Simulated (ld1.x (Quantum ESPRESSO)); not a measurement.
**Before and after: ultrasoft potential for Po**

| Quantity | Value |
| --- | --- |
| Element | polonium |
| Generator | ld1.x (Quantum ESPRESSO) 7.5 |
| Type | ultrasoft |
| Functional | PBE |
| Relativity | scalar-relativistic |
| Frozen core | [Kr] 4d10 4f14 5s2 |
| Valence charge | 22 |
| Reference configuration | 5p6 5d10 6s2 6p4 |
| Partial waves | 6s (bound): rcut 1.35, rcutus 1.85 bohr; 6s channel at -0.6 Ry: rcut 1.35, rcutus 1.85 bohr; 5p (bound): rcut 1.20, rcutus 1.35 bohr; 6p (bound): rcut 1.20, rcutus 1.35 bohr; 5d (bound): rcut 0.95, rcutus 1.05 bohr; 5d channel at -1.85 Ry: rcut 0.95, rcutus 1.05 bohr |
| Local potential | all-electron potential smoothed inside 0.95 bohr (lloc = -1) |
| Core correction | none |
| Augmentation charge | PSQ, radius 0.75 bohr |

Change: core correction a·sin(br)/r model core inside 0.72 bohr.

Cutoffs: the cutoffs (Ry, on a coarse ladder) from which the occupation-weighted sum of valence levels, in a spherical-Bessel basis at the reference potential, stays within 10 and 1 mRy of its value at 400 Ry; they do not see the model core or the augmentation charge, which bear on the density cutoff. Errors are all-electron minus pseudo energies relative to the spin-unpolarised reference configuration.

Problem. How do hardness, ghosts and transferability respond?

Solution. The potential gets neither clearly harder nor softer (100 Ry and 200 Ry → 100 Ry and 200 Ry); both files keep a bound ghost (s); of the 7 tests that both files solve, the error grows in 1 and shrinks in 6 by more than 15 % and 0.3 meV (median size 27.1 → 14.8 meV). A model core, the more so a compact one, raises the density cutoff, which this test does not measure.

| quantity | base | changed |
| --- | --- | --- |
| cutoff, loose | 100 Ry | 100 Ry |
| cutoff, tight | 200 Ry | 200 Ry |
| bound ghosts | s | s |
| error for 5p6 5d10 6s2 6p3, meV [ΔE 9.21 eV] | +15 | -3.8 |
| error for 5p6 5d10 6s2 6p2, meV [ΔE 26.20 eV] | +41 | -12 |
| error for 5p6 5d10 6s2 6p1, meV [ΔE 51.71 eV] | +70 | -27 |
| error for 5p6 5d9 6s2 6p5, meV [ΔE 29.35 eV] | -20 | -15 |
| error for 5p6 5d10 6s2 6p0, meV [ΔE 86.31 eV] | +77 | -50 |
| error for 5p5 5d10 6s2 6p4, meV [ΔE 113.78 eV] | -27 | -135 |
| error for 5p6 5d10 6s2 6p3.5, meV [ΔE 3.69 eV] | +6.3 | -1.4 |
| s: phases at 1.99 bohr within 0.05 rad from the reference energy up to (Ry; the scan ends near 5) | to the end of the scan | to the end of the scan |
| p: phases at 1.99 bohr within 0.05 rad from the reference energy up to (Ry; the scan ends near 5) | to the end of the scan | to the end of the scan |
| d: phases at 1.99 bohr within 0.05 rad from the reference energy up to (Ry; the scan ends near 5) | 3.7 | 3.7 |
| lowest overlap eigenvalue by channel | s 0.14, p 0.04, d 0.73 | s 0.14, p 0.04, d 0.73 |

 A true bound ghost makes a file unfit for plane-wave use even where its test errors are small: the radial tests pick states by their node count and pass the ghost by.

The phases are scanned on a grid, which can step over a narrow ghost, so a range of agreement may be shorter than given.

Time and hardware: two timed runs behind this took 2.4 s of wall time each, on one thread (processor not recorded).
